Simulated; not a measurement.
Species: the sulfur ion S4+. Configuration: [Ne] 3s2. Calculated with a radial shooting solver on a logarithmic mesh with Libxc functionals: non-relativistic Kohn-Sham, PBE, spin-polarised, spherical densities, point nucleus.

Local quantities along the radius. ELF = 1/(1 + alpha^2) is the electron localisation function; alpha = (tau - tau_W)/tau_unif compares the Pauli kinetic energy density with that of the uniform gas (summed over spins); 4 pi r^2 rho is in e/bohr.

r (bohr),ELF,alpha,4 pi r^2 rho
0.003129,1.000,0.009377,0.2986
0.003946,1.000,0.009712,0.4626
0.004976,1.000,0.01015,0.7119
0.006275,1.000,0.01074,1.086
0.007914,1.000,0.01153,1.639
0.01006,1.000,0.01265,2.473
0.01269,1.000,0.01419,3.616
0.016,1.000,0.01640,5.173
0.02018,1.000,0.01970,7.200
0.02545,0.999,0.02484,9.682
0.03209,0.999,0.03333,12.47
0.04047,0.998,0.04833,15.22
0.05104,0.994,0.07709,17.39
0.06437,0.981,0.1378,18.34
0.08183,0.925,0.2858,17.60
0.1032,0.713,0.6343,15.45
0.1301,0.361,1.330,13.00
0.1641,0.218,1.892,11.85
0.207,0.328,1.432,12.98
0.261,0.624,0.7769,15.64
0.3292,0.815,0.4760,17.49
0.4151,0.869,0.3881,16.28
0.5236,0.835,0.4441,11.93
0.6656,0.571,0.8670,6.598
0.8394,0.141,2.466,3.230
1.059,0.127,2.623,2.097
1.335,0.702,0.6511,1.844
1.684,0.987,0.1154,1.299
2.123,0.999,0.02252,0.5711
2.677,1.000,0.004793,0.1422
3.377,1.000,0.001076,0.01765
4.258,1.000,0.0002458,0.0009268

On this mesh the ELF has minima near r = 0.16, 0.94 bohr, which separate the shells, and maxima near 0.42 (0.87).

The calculation behind this took 0.12 s (wall time) on one thread (processor not recorded).
